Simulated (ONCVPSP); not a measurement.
# Scattering properties, ONCV potential for Am (Z = 95)

```
Element                 : Am (Z = 95)
Generator               : ONCVPSP 4.0.1
Type                    : optimised norm-conserving Vanderbilt (ONCV)
Functional              : PBE
Relativity              : scalar-relativistic
Frozen core             : [Xe] 4f14 5d10
Valence charge          : 17
Reference configuration : 5f7 6s2 6p6 7s2
Partial waves           : 6s+7s: rc 2.55 bohr, ncon 4, nbas 9, qcut 3.6 1/bohr, 2 projectors; 6p: rc 2.65 bohr, ncon 4, nbas 8, qcut 4.3 1/bohr, 1 projector; d scattering state at 0.29 Ha: rc 2.75 bohr, ncon 4, nbas 8, qcut 3.3 1/bohr, 2 projectors, debl 2.5 Ha; 5f: rc 1.30 bohr, ncon 3, nbas 8, qcut 12.9 1/bohr, 2 projectors, debl 0.7 Ha
Local potential         : polynomial inside 1.10 bohr (lpopt 5, dvloc0 3 Ha)
Core correction         : Teter function, parameters optimised by the program
```

In the d channel the program set the typed energies aside and used 0.050, 2.550 Ha.

The phase is arctan(r·R′/R) of the radial function R(r), unwrapped; energies in Ha, scanned from -3 to 5 Ha. A pole is an energy at which the radial function vanishes at the test radius. The pseudo phase is shifted by a multiple of π to meet the all-electron one at the reference energy, and phase errors are pseudo minus all-electron; the curves can meet again beyond the range given. Levels narrower than the energy grid can be missing from the lists of poles. n/a: not evaluated, since a narrow level or a reset projector energy made the automatic matching unsafe.

```
channel  radius (bohr)  reference energy (Ha)  poles, all-electron      poles, pseudo  unbroken range about the reference energy with phases within 0.05 rad  phase error 1 Ha above the reference energy (rad)
      s           2.59                  -0.14          -1.79, 2.21  -1.79, 2.05, 4.91                                                              below 2.6                                             -0.004
      p           2.69                  -0.84          -0.62, 3.06        -0.63, 2.62                                                                    n/a                                                n/a
      d           2.78                   0.05           0.66, 4.24   0.66, 3.92, 4.51                                                              below 4.0                                             -0.001
      f           1.32                  -0.09                 2.00               2.00                                                        the whole range                                             -0.000
```

Note: ghosts flagged at negative energy: s at -144.8 eV, p at -75.3 eV; GHOST(+) flagged for d at 108.7 eV. A true bound ghost makes a file unfit for plane-wave use.

Phases in the p channel:

```tsv
E (Ha)	all-electron	pseudo
-2.98	1.367	4.508
-2.54	1.339	1.339
-2.10	1.292	1.292
-1.66	1.195	1.195
-1.22	0.752	0.749
-0.78	-1.415	-1.415
-0.34	-1.720	-1.723
0.10	-1.912	-1.927
0.54	-2.347	-2.453
0.98	-3.731	-3.942
1.42	-4.359	-4.435
1.86	-4.539	-4.587
2.30	-4.625	-4.668
2.74	-4.680	-4.728
3.18	-4.724	-4.789
3.62	-4.766	-4.879
4.06	-4.815	-5.115
4.50	-4.891	-6.713
4.94	-5.064	-7.557
```

The phases are scanned on a grid, which can step over a narrow ghost, so a range of agreement may be shorter than given.

The ONCVPSP run behind this needed 7.8 s on one thread (processor not recorded).
